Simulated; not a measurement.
Reaction (substitution at a C–C bond): `CC(C)C(N)=O` + `[NH2][Sn][OH]` → `C[O][Sn][NH2]` + `CCC(N)=O`

Program: an electronic-structure code. Geometries: PBE0-D4/def2-TZVP. ΔE: electronic, gas phase. CCSD(T)/CBS adds triple-zeta CCSD(T) − MP2 to the extrapolated MP2 energy (def2 sets, frozen cores). Functionals use def2-TZVPP. def2 core potentials past Kr. For Sn outer-core shells are correlated without core-valence functions, which leaves a few kJ/mol of doubt a bond. One conformer a species, not always the lowest.

```
             level  ΔE (kcal/mol)
         revPBE-D4           12.8
SCS-MP2/def2-TZVPP           14.4
```

Task: What does CCSD(T)/CBS give? (Best estimate.)

Result: The calculation gave: +14.5 kcal/mol. The listed levels differ from it by -1.7, -0.1 kcal/mol.

Task: What do rigid-rotor, harmonic-oscillator terms from PBE0-D4/def2-TZVP frequencies (298.15 K, 1 bar) make of the CCSD(T)/CBS value? (Estimate.)

Result: The calculation gave: ΔZPE = 0.0 kcal/mol, ΔH = +14.7 kcal/mol, ΔS = 13 J/(mol·K), ΔG = +13.8 kcal/mol. Modes under 50 cm⁻¹ make the entropy rough.

Largest T1 diagnostic among the species: 0.017.

In def2-TZVPP, CCSD(T) changes the Hartree–Fock value by +2.7 kcal/mol (the triples alone add +0.2 kcal/mol) and MP2 changes it by +4.2 kcal/mol. At CCSD(T), def2-SVP lies −2.8 kcal/mol from the extrapolated value and def2-TZVPP −0.4 kcal/mol. Leaving LDA and LC-ωPBE aside and taking each functional with its dispersion term where it has one, the values, not all of them listed here, spread over 3.0 kcal/mol, from BLYP-D4 to PBE-QIDH. LDA lies +0.9 kcal/mol from PBE without D4.

CCSD(T)/CBS has its own doubt, a few kJ/mol and more with outer-core shells, so smaller differences from it don't rank the levels.

Wall times of runs on species here (6 to 15 atoms): BLYP-D4/def2-TZVPP single point (4 runs), 0.75 to 3.1 s each on 2 to 4 threads, plus one NVIDIA H100 GPU for one of the runs; PBE0-D4/def2-TZVP vibrational analysis (4 runs), 26 s to 2.9 min each on 2 to 4 threads, plus one NVIDIA H100 GPU for one of the runs. They ran on various AMD EPYC and Arm Neoverse processors (where recorded). Some hosts and some GPUs were shared, and the program was a development build.
